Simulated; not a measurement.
The numbers below are computed, except where a source is named.
The lawrencium ion Lr4+, 99 electrons, occupied as [Rn] 5f13. Level of theory: non-relativistic Kohn-Sham, LB94 model potential, spin-polarised, spherical densities, point nucleus; open shells are filled with parallel spins first (spin-orbit coupling, left out, can overturn this in heavy ions); relativity is left out, which matters for an element this heavy (a radial shooting solver on a logarithmic mesh with Libxc functionals).

Unscreened Slater integrals over Kohn-Sham orbitals (eV). They are taken over the spin-up orbitals.

integral,value
"F0(6p,6p)",15.948
"F2(6p,6p)",8.7791
"F0(6p,5f)",18.866
"F2(6p,5f)",7.2631
"G2(6p,5f)",3.4377
"G4(6p,5f)",2.7303
"F0(6p,6s)",16.685
"G1(6p,6s)",11.564
"F0(5f,5f)",27.630
"F2(5f,5f)",13.961
"F4(5f,5f)",9.2233
"F6(5f,5f)",6.8164
"F0(5f,6s)",20.347
"G3(5f,6s)",3.8742
"F0(6s,6s)",17.570

Derived for the open shells (J is the average intra-shell exchange parameter used in DFT+U). 5f: F4/F2 = 0.661, F6/F2 = 0.488, J = (286 F2 + 195 F4 + 250 F6)/6435 = 1.165 eV.

Run time: the calculation behind this took 0.36 s of wall time on one thread (processor not recorded).
